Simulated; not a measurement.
The numbers below are computed, except where a source is named.
Ionisation ladder of berkelium, from Bk XLIII to Bk XLV. Each ion is in the ground configuration listed by NIST, and IE = E(next ion) - E(this ion). Level of theory: Dirac Kohn-Sham, BLYP, spin-unpolarised, spherical densities, point nucleus; open shells are shared between the two j in proportion to 2j + 1 (a radial shooting solver on a logarithmic mesh with Libxc functionals).

species   configuration  E (hartree)  IE, Delta-SCF (eV)  -e(HOMO) (eV)   HOMO  <r> HOMO (bohr)  IE, NIST (eV)    kind  error (eV)
Bk XLIII  [Kr] 4d10 4f9  -31209.7560              2036.2         1990.3  4f7/2            0.295           1970  theory       +66.2
Bk XLIV   [Kr] 4d10 4f8  -31134.9256              2112.6         2066.0  4f7/2            0.292           2050  theory       +62.6
Bk XLV    [Kr] 4d10 4f7  -31057.2880              2190.0         2142.7  4f7/2            0.289           2140  theory       +50.0

Reference values: NIST Atomic Spectra Database (exp. = measured, semi-emp. = semi-empirical, theory = theoretical value adopted there). The ionisation energy per charge of the ion left behind rises most, in proportion, at Bk XLIV ([Kr] 4d10 4f8), from 47.354 to 48.014 eV. Spin polarisation and multiplet splitting are left out, so open shells lie too high by an amount that depends on their filling. Sharing an open shell by 2j + 1 raises it above the true ground level by a part of the spin-orbit splitting, which enters the differences from NIST.

Beside tabulated values, note that spin-unpolarised runs miss the spin-polarisation part of the exchange energy of open shells.

Cost: 4 timed runs behind this took 0.13 to 3.6 s of wall time each, on one thread (processor not recorded).
